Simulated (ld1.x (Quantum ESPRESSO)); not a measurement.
# Scattering properties, TM semilocal potential for phosphorus (P)

```
Element                 : P
Generator               : ld1.x (Quantum ESPRESSO) 7.5
Type                    : norm-conserving Troullier–Martins (semilocal form)
Functional              : PBE
Relativity              : non-relativistic
Frozen core             : [He]
Valence charge          : 13
Reference configuration : 2s2 2p6 3s2 3p3
Partial waves           : 2s (bound): rc 0.60 bohr; 3d channel at 0.3 Ry: rc 0.80 bohr; 2p (bound): rc 0.70 bohr
Local potential         : the p channel
Core correction         : none
```

Occupied shells without a wave of their own: 3p, 3s. They enter only through the test configuration that unscreens the potential.

The phase is arctan(r·u′/u) with u = r·R(r), unwrapped; energies in Ry, scanned from -15 to 5 Ry. A pole is an energy at which the radial function vanishes at the test radius. The pseudo phase is shifted by a multiple of π to meet the all-electron one at the reference energy, and phase errors are pseudo minus all-electron; the curves can meet again beyond the range given. Levels narrower than the energy grid can be missing from the lists of poles.

| channel | radius (bohr) | reference energy (Ry) | poles, all-electron | poles, pseudo | unbroken range about the reference energy with phases within 0.05 rad | phase error 1 Ry above the reference energy (rad) |
| --- | --- | --- | --- | --- | --- | --- |
| s | 0.90 | -12.72 | -10.17 | -10.18 | the whole range | -0.000 |
| p | 0.90 | -9.15 | -7.12 | -7.09 | below 4.1 | +0.001 |
| d | 0.90 | 0.30 | none | none | the whole range | +0.000 |

Phases in the p channel:

```tsv
E (Ry)	all-electron	pseudo
-15.00	1.140	1.143
-14.52	1.115	1.119
-14.04	1.086	1.090
-13.56	1.049	1.053
-13.08	1.001	1.006
-12.60	0.937	0.942
-12.12	0.847	0.853
-11.64	0.713	0.720
-11.16	0.500	0.508
-10.68	0.155	0.164
-10.20	-0.326	-0.321
-9.72	-0.783	-0.782
-9.24	-1.092	-1.092
-8.76	-1.282	-1.282
-8.28	-1.404	-1.404
-7.80	-1.488	-1.487
-7.32	-1.550	-1.548
-6.84	-1.597	-1.594
-6.36	-1.634	-1.631
-5.88	-1.666	-1.662
-5.40	-1.692	-1.688
-4.92	-1.716	-1.711
-4.44	-1.737	-1.731
-3.96	-1.757	-1.750
-3.48	-1.775	-1.767
-3.00	-1.792	-1.784
-2.52	-1.809	-1.800
-2.04	-1.826	-1.815
-1.56	-1.842	-1.830
-1.08	-1.858	-1.845
-0.60	-1.875	-1.860
-0.12	-1.892	-1.876
0.36	-1.910	-1.891
0.84	-1.929	-1.908
1.32	-1.948	-1.925
1.80	-1.969	-1.943
2.28	-1.992	-1.961
2.76	-2.015	-1.981
3.24	-2.042	-2.003
3.72	-2.070	-2.026
4.20	-2.102	-2.051
4.68	-2.137	-2.078
```

Run time: the run behind this needed 1.1 s (wall time) on one thread (processor not recorded).
